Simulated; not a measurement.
The numbers below are computed, except where a source is named.
Species: Am XXVIII. Configuration: [Xe] 4f14. Level of theory: scalar-relativistic Kohn-Sham, LDA (Slater exchange, VWN5 correlation), spin-polarised, spherical densities, finite nucleus; Fermi nuclear charge, rms radius 5.9048 fm (a radial shooting solver on a logarithmic mesh with Libxc functionals). Some entries of the table are withheld. Estimate them.

orbital  occ.  eigenvalue (eV)  <r^2> (bohr^2)
1s          2        -126036.0       0.0002392
2s          2        -24450.72             (1)
2p          6        -20231.96        0.003231
3s          2        -6764.190         0.02275
3p          6        -5600.895         0.02467
3d         10        -4638.679         0.02056
4s          2        -2261.870          0.1033
4p          6        -1879.270          0.1209
4d         10              (2)          0.1300
4f         14        -1130.181          0.1232
5s          2        -997.1852          0.3914
5p          6        -862.5310          0.4684

Answer. 
(1) 2s <r^2> (bohr^2): 0.003557
(2) 4d eigenvalue (eV): -1511.728

Run time: the calculation behind this took 0.23 s of wall time on one thread (processor not recorded).
